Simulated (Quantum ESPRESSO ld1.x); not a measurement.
Task: The aim is neutral plutonium in [Rn] 5f6 7s2. This ld1.x (Quantum ESPRESSO 7.5) run was made with `OMP_NUM_THREADS=1 ld1.x < ld1.in > ld1.out`. Can the result be used? Name any fault.

```
 &input
    zed=94.0,
    iswitch=1,
    rel=1,
    lsd=1,
    dft='PZ',
    config='[Rn] 5f6 7s2',
    beta=0.005,
    prefix='ld1',
    max_out_wfc=37,
    file_charge='ld1.rho',
 /
```

Output (excerpt):

```
     Program LD1 v.7.5 starts

     Message from routine scf:
     warning: convergence not achieved
     --------------------------- All-electron run ----------------------------

     scalar relativistic calculation

     atomic number is 94.00
     dft =PZ   lsd =1 sic =0 latt =0  beta=0.01 tr2=1.0E-14
     Exchange-correlation= PZ
                           (   1   1   0   0   0   0   0)
     mesh =2145 r(mesh) = 100.35413 a.u. xmin = -8.00 dx = 0.00800
     1 Ry =  13.60569312 eV, c = 137.03599908

     n l     nl                  e(Ry)          e(Ha)          e(eV)
     1 0     1S 1( 1.00)     -8990.3221     -4495.1611   -122319.5639
     2 0     2S 1( 1.00)     -1694.8012      -847.4006    -23058.9452
     2 1     2P 1( 3.00)     -1396.4245      -698.2122    -18999.3229
     3 0     3S 1( 1.00)      -430.7383      -215.3692     -5860.4938
     3 1     3P 1( 3.00)      -348.4194      -174.2097     -4740.4871
     4 0     4S 1( 1.00)      -110.9585       -55.4793     -1509.6676
     4 1     4P 1( 3.00)       -84.1073       -42.0537     -1144.3384
     3 2     3D 1( 5.00)      -279.5902      -139.7951     -3804.0181
     5 0     5S 1( 1.00)       -24.8218       -12.4109      -337.7179
     5 1     5P 1( 3.00)       -16.4217        -8.2109      -223.4289
     4 2     4D 1( 5.00)       -57.9987       -28.9994      -789.1131
     6 0     6S 1( 1.00)        -3.6859        -1.8429       -50.1486
     5 2     5D 1( 5.00)        -7.8428        -3.9214      -106.7070
     4 3     4F 1( 7.00)       -30.6049       -15.3024      -416.4003
     6 1     6P 1( 3.00)        -1.7079        -0.8540       -23.2378
     5 3     5F 1( 6.00)        -0.2170        -0.1085        -2.9528
     7 0     7S 1( 1.00)        -0.3060        -0.1530        -4.1632
     1 0     1S 2( 1.00)     -8990.3222     -4495.1611   -122319.5652
     2 0     2S 2( 1.00)     -1694.7991      -847.3995    -23058.9160
     2 1     2P 2( 3.00)     -1396.4225      -698.2113    -18999.2962
     3 0     3S 2( 1.00)      -430.6985      -215.3493     -5859.9519
     3 1     3P 2( 3.00)      -348.3781      -174.1891     -4739.9260
     4 0     4S 2( 1.00)      -110.9287       -55.4643     -1509.2614
     4 1     4P 2( 3.00)       -84.0798       -42.0399     -1143.9638
     3 2     3D 2( 5.00)      -279.5569      -139.7785     -3803.5656
     5 0     5S 2( 1.00)       -24.6877       -12.3438      -335.8930
     5 1     5P 2( 3.00)       -16.2512        -8.1256      -221.1082
     4 2     4D 2( 5.00)       -57.9686       -28.9843      -788.7034
     6 0     6S 2( 1.00)        -3.4769        -1.7385       -47.3063
     5 2     5D 2( 5.00)        -7.6371        -3.8186      -103.9086
     4 3     4F 2( 7.00)       -30.5626       -15.2813      -415.8250
     6 1     6P 2( 3.00)        -1.5479        -0.7740       -21.0604
     5 3     5F 2( 0.00)        -0.0200        -0.0100        -0.2720
     7 0     7S 2( 1.00)        -0.2768        -0.1384        -3.7662

     final scf error:  2.7E-06 reached in 201 iterations

     Etot =  -59113.018776 Ry,  -29556.509388 Ha, -804273.593042 eV
     Total magnetization:    6.00 Bohr mag.

     Ekin =   70270.269155 Ry,   35135.134578 Ha,  956075.717794 eV
     Encl = -150381.337065 Ry,  -75190.668532 Ha,-2046042.323529 eV
     Eh   =   21951.278681 Ry,   10975.639341 Ha,  298662.361393 eV
     Exc  =    -953.229548 Ry,    -476.614774 Ha,  -12969.348700 eV
```

Result: No (not converged). The line at issue: beta=0.005. So little new potential is mixed in that the limit of 200 iterations comes first; the energy is off by +0.1023 hartree. The sound input gives -29556.612 hartree.

Timing: of two timed runs behind this (1 unconverged or failed), the shorter lasted 1.5 s of wall time and the longer 4.3 s, on one thread (processor not recorded).
